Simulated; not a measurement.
Geometry optimisation, DFT LDA, scalar-relativistic, plane waves, PAW.

Input:

```yaml
crystal:
  lattice:
    - [11.518769, 0.0, 0.0]
    - [3.83959, 6.650365, 0.0]
    - [0.0, 0.0, 16.418765]
  atoms:
    - { symbol: H, position: [0.11111112, 0.16666666, 0.06090592] }
    - { symbol: H, position: [0.44444446, 0.16666666, 0.06090592] }
    - { symbol: H, position: [0.77777781, 0.16666666, 0.06090592] }
    - { symbol: H, position: [0.11111112, 0.66666663, 0.06090592] }
    - { symbol: H, position: [0.44444446, 0.66666663, 0.06090592] }
    - { symbol: H, position: [0.77777781, 0.66666663, 0.06090592] }
    - { symbol: Si, position: [0.11111112, 0.16666666, 0.1522648] }
    - { symbol: Si, position: [0.44444446, 0.16666666, 0.1522648] }
    - { symbol: Si, position: [0.77777781, 0.16666666, 0.1522648] }
    - { symbol: Si, position: [0.11111112, 0.66666663, 0.1522648] }
    - { symbol: Si, position: [0.44444446, 0.66666663, 0.1522648] }
    - { symbol: Si, position: [0.77777781, 0.66666663, 0.1522648] }
    - { symbol: Si, position: [-0.11111111, 0.33333332, 0.2] }
    - { symbol: Si, position: [0.22222223, 0.33333332, 0.2] }
    - { symbol: Si, position: [0.55555558, 0.33333332, 0.2] }
    - { symbol: Si, position: [-0.11111111, 0.83333329, 0.2] }
    - { symbol: Si, position: [0.22222223, 0.83333329, 0.2] }
    - { symbol: Si, position: [0.55555558, 0.83333329, 0.2] }
    - { symbol: Si, position: [-0.11111111, 0.33333332, 0.34320559] }
    - { symbol: Si, position: [0.22222223, 0.33333332, 0.34320559] }
    - { symbol: Si, position: [0.55555558, 0.33333332, 0.34320559] }
    - { symbol: Si, position: [-0.11111111, 0.83333329, 0.34320559] }
    - { symbol: Si, position: [0.22222223, 0.83333329, 0.34320559] }
    - { symbol: Si, position: [0.55555558, 0.83333329, 0.34320559] }
    - { symbol: Si, position: [0.0, 0.0, 0.39094079] }
    - { symbol: Si, position: [0.33333335, 0.0, 0.39094079] }
    - { symbol: Si, position: [0.66666669, 0.0, 0.39094079] }
    - { symbol: Si, position: [0.0, 0.49999997, 0.39094079] }
    - { symbol: Si, position: [0.33333335, 0.49999997, 0.39094079] }
    - { symbol: Si, position: [0.66666669, 0.49999997, 0.39094079] }
    - { symbol: O, position: [0.88888893, 0.83333329, 0.45245577], spin: 1.0 }
    - { symbol: H, position: [0.81481485, 1.22222216, 0.37205995] }
magnetization:
  spin_polarized: true
basis:
  ecutwfc: 420.0
kpoints:
  mp_grid: { grid: [1, 2, 1] }
hamiltonian:
  xc: lda
  pseudopotentials: { kind: paw, paw: { folder: soft_1 } }
scf:
  occupations: { method: fermi_dirac, width: 0.02 }
  lower_state_search: "off"
relax:
  f_tol: 0.03
  max_steps: 60
  adjacent_minimum: "off"
  constraints: [{ sites: [0, 1, 2, 3, 4, 5, 6, 7, 8, 9, 10, 11] }]
```

Launched with:

```bash
$ dft run input.yaml --threads 2 --pin off --max-ram 5120MiB --backend cpu --events-out ev --progress --plain --runs-dir out
```

Problem. Where does it end, and by what steps?

Solution. The run converged. Limits of this set-up: coarse k mesh, thin slab, slab without dipole correction, PAW files made for another functional. After 25 steps the energy has fallen by 5.351 eV; H32 moved furthest, 2.78 Å. Parted: Si19–H32 (1.55 → 2.90 Å). Joined: Si25–O31 (2.44 → 1.65 Å), Si25–H32 (1.98 → 1.54 Å).

| step | energy less start (eV) | largest force component (eV/Å) | accepted |
| --- | --- | --- | --- |
| 0 | 0.0000 | 1.456 | yes |
| 1 | -0.6614 | 0.777 | yes |
| 2 | -1.1018 | 0.582 | yes |
| 3 | -1.3950 | 0.494 | yes |
| 4 | -1.6078 | 0.847 | yes |
| 5 | -1.8749 | 0.712 | yes |
| 6 | -2.1582 | 0.742 | yes |
| 7 | -2.3165 | 1.390 | yes |
| 8 | -2.6745 | 0.999 | yes |
| 9 | -3.0152 | 1.194 | yes |
| 10 | -3.4507 | 1.438 | yes |
| 11 | -3.7926 | 0.926 | yes |
| 12 | -4.0708 | 0.640 | yes |
| 13 | -4.3185 | 0.409 | yes |
| 14 | -4.5532 | 0.363 | yes |
| 15 | -4.7150 | 0.448 | yes |
| 16 | -4.8591 | 0.405 | yes |
| 17 | -5.0040 | 0.563 | yes |
| 18 | -5.1451 | 0.552 | yes |
| 19 | -5.2523 | 0.314 | yes |
| 20 | -5.3089 | 0.180 | yes |
| 21 | -5.3307 | 0.174 | yes |
| 22 | -5.3441 | 0.078 | yes |
| 23 | -5.2981 | 0.371 | no |
| 24 | -5.3501 | 0.035 | yes |
| 25 | -5.3510 | 0.021 | yes |

```xyz
32
Lattice="11.5188 0.0000 0.0000 3.8396 6.6504 0.0000 0.0000 0.0000 16.4188" Properties=species:S:1:pos:R:3
H 1.920 1.108 1.000
H 5.759 1.108 1.000
H 9.599 1.108 1.000
H 3.840 4.434 1.000
H 7.679 4.434 1.000
H 11.519 4.434 1.000
Si 1.920 1.108 2.500
Si 5.759 1.108 2.500
Si 9.599 1.108 2.500
Si 3.840 4.434 2.500
Si 7.679 4.434 2.500
Si 11.519 4.434 2.500
Si -0.008 2.238 3.189
Si 3.848 2.229 3.190
Si 7.671 2.214 3.295
Si 1.920 5.525 3.291
Si 5.776 5.526 3.248
Si 9.583 5.541 3.252
Si -0.164 2.366 5.517
Si 4.036 2.283 5.528
Si 7.660 2.366 5.663
Si 1.677 5.417 5.704
Si 5.906 5.323 5.609
Si 9.579 5.305 5.654
Si 0.270 0.111 5.628
Si 3.900 -0.028 5.647
Si 7.502 0.064 5.760
Si 1.914 3.165 5.741
Si 5.784 3.292 6.791
Si 9.567 3.249 6.803
O 14.430 6.099 6.547
H 15.161 6.428 4.201
```

Whether the end is a true minimum wasn't checked by a vibrational analysis.

The run took 6.6 min on 2 threads of Arm Neoverse V2, on a shared host, peak memory 1.6 GiB.
